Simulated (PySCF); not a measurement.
Start geometry of Pd(PH3)2(C2H2), `[PH3]->[Pd]1(<-[PH3])<-[CH]#[CH]->1` from GFN2-xTB (Å):
```
atom  x, y, z in Å
Pd1   -0.0685   -0.3517   -0.0775
P2     2.0447   -0.1515    0.6992
H3     2.8185   -1.0920    1.2872
H4     2.7223    0.9254    1.4017
H5     2.9099    0.0026   -0.4138
P6    -1.1243    1.8576   -0.2454
H7    -0.4450    3.0660   -0.1347
H8    -1.7922    2.0453    0.9234
H9    -2.1373    2.3654   -0.9787
C10   -1.5289   -1.7299   -0.8925
C11   -0.7432   -2.3710   -0.2148
H12   -2.3007   -1.4789   -1.5661
H13   -0.3245   -3.1395    0.2342
```

Q: What comes out of this run: PBE0-D3(BJ)/def2-SVP geometry optimisation, gas phase, def2 core potentials past Kr in PySCF?

A: 
```
atom  x, y, z in Å
Pd1   -0.1782   -0.3246   -0.0838
P2     2.0065   -0.1454    0.6319
H3     2.6476   -1.1720    1.3819
H4     2.4736    0.9272    1.4476
H5     3.0347   -0.0262   -0.3465
P6    -0.9830    1.8355   -0.1159
H7    -0.1519    2.9948   -0.1258
H8    -1.8109    2.2776    0.9554
H9    -1.8475    2.2875   -1.1535
C10   -1.6691   -1.6074   -0.7168
C11   -0.6469   -2.3066   -0.4356
H12   -2.6941   -1.5261   -1.0601
H13   -0.1501   -3.2664   -0.3565
```

The energy falls by 18.4 kcal/mol over 11 energy and gradient evaluations, the largest force component goes from 0.0762 to 2.6e-04 Eh/bohr, and the atoms move by 0.318 Å rms after alignment. The bond that changes most is Pd1–P6 (ends: palladium bonded to 2 C and 2 P; phosphorus bonded to Pd and 3 H), which shortens by 0.149 Å. Bonds longer at the end by more than 0.005 Å: 9 of 13; shorter: 4. Among the angles that change most is Pd1–P6–H9, from 134.3° to 121.3°. Among the dihedrals that turn most is P2–Pd1–C10–H12, from -150° to -178°. Rotational constants go from 2061, 1741, 964.6 to 2069, 1912, 1012 MHz. The orientation of the end geometry is arbitrary; only internal coordinates are fixed.

The run used 135 basis functions and 90 SCF cycles in all.

No PBE0-D3(BJ)/def2-SVP frequencies stand behind this structure, so it isn't proved a minimum.

Run time: the PBE0-D3(BJ)/def2-SVP geometry optimisation behind this (13 atoms in its input) took 1.8 min on one thread of Arm Neoverse V1, with a peak memory of 0.55 GiB. The host was shared, so the time is rough.
